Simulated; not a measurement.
A nudged elastic band was laid between two geometries of CH₇B₂N (11 atoms, charge 0, multiplicity 1).

Computed with an electronic-structure code, RKS PBE-D4/def2-mTZVP.

```
movable images  : 7
climbing image  : yes
spring          : 5.0 eV/Å²
optimiser       : quadratic models (default)
start path      : IDPP
force threshold : 0.03 eV/Å
iteration limit : 60
end points      : relaxed
```

First end point:

```xyz
11
Properties=species:S:1:pos:R:3
C -0.527 1.630 0.520
B -0.778 0.234 -0.152
B 0.418 -0.805 -0.693
N 1.010 -1.867 0.004
H -1.239 1.836 1.338
H -0.766 2.401 -0.241
H 0.494 1.830 0.873
H -1.940 -0.027 -0.384
H 0.833 -0.632 -1.823
H 1.732 -2.464 -0.394
H 0.764 -2.136 0.953
```

Last end point:

```xyz
11
Properties=species:S:1:pos:R:3
C -0.630 1.277 1.077
B -0.842 0.046 0.128
B 0.336 -1.070 -0.279
N 1.249 -1.018 -1.341
H -1.463 1.442 1.780
H -0.652 2.169 0.416
H 0.322 1.314 1.627
H -1.971 -0.100 -0.293
H 0.421 -2.054 0.431
H 1.936 -1.745 -1.524
H 1.294 -0.262 -2.021
```

Q: What changes between the two ends?

A: No bond is made or broken. The dihedral C1–B2–B3–N4 goes from 94 to -89°.

Q: Give the energies along the band, and the barrier.

A: The forces met the threshold. The highest image is number 4 of 0 to 8, 13.4 kJ/mol above the ends, which have the same energy within 2 meV. A vibrational analysis at the climbing image gives one clearly imaginary mode, 135i cm⁻¹: a first-order saddle point.

```json
{"image": "0", "path coordinate (Å)": "0.00", "energy (kJ/mol)": "0.0", "dihedral C1–B2–B3–N4 (°)": "94"}
{"image": "1", "path coordinate (Å)": "0.77", "energy (kJ/mol)": "1.5", "dihedral C1–B2–B3–N4 (°)": "75"}
{"image": "2", "path coordinate (Å)": "1.54", "energy (kJ/mol)": "5.5", "dihedral C1–B2–B3–N4 (°)": "52"}
{"image": "3", "path coordinate (Å)": "2.31", "energy (kJ/mol)": "10.5", "dihedral C1–B2–B3–N4 (°)": "27"}
{"image": "4", "path coordinate (Å)": "3.09", "energy (kJ/mol)": "13.4", "dihedral C1–B2–B3–N4 (°)": "1"}
{"image": "5", "path coordinate (Å)": "3.91", "energy (kJ/mol)": "10.4", "dihedral C1–B2–B3–N4 (°)": "-27"}
{"image": "6", "path coordinate (Å)": "4.74", "energy (kJ/mol)": "5.1", "dihedral C1–B2–B3–N4 (°)": "-54"}
{"image": "7", "path coordinate (Å)": "5.56", "energy (kJ/mol)": "1.2", "dihedral C1–B2–B3–N4 (°)": "-76"}
{"image": "8", "path coordinate (Å)": "6.39", "energy (kJ/mol)": "-0.1", "dihedral C1–B2–B3–N4 (°)": "-89"}
```

Q: What is the geometry of the highest image?

A: 
```xyz
11
Properties=species:S:1:pos:R:3
C -0.703 1.126 0.868
B -0.911 0.213 -0.388
B 0.239 -0.934 -0.953
N 1.440 -1.087 -0.250
H -1.575 1.078 1.545
H -0.696 2.182 0.529
H 0.206 0.970 1.471
H -1.958 0.379 -0.973
H 0.111 -1.641 -1.924
H 2.180 -1.738 -0.510
H 1.667 -0.549 0.586
```

Q: What are the harmonic wavenumbers there?

A: 135i, 70, 181, 447, 466, 616, 649, 675, 813, 859, 891, 927, 1023, 1114, 1170, 1294, 1333, 1422, 1439, 1627, 2490, 2518, 2922, 2971, 3002, 3453, 3539 cm⁻¹.

The band took 13 iterations and about 5 core-minutes.

Run time: 2.4 min on 2 threads of Arm Neoverse V1, on a shared host, peak memory 0.17 GiB.
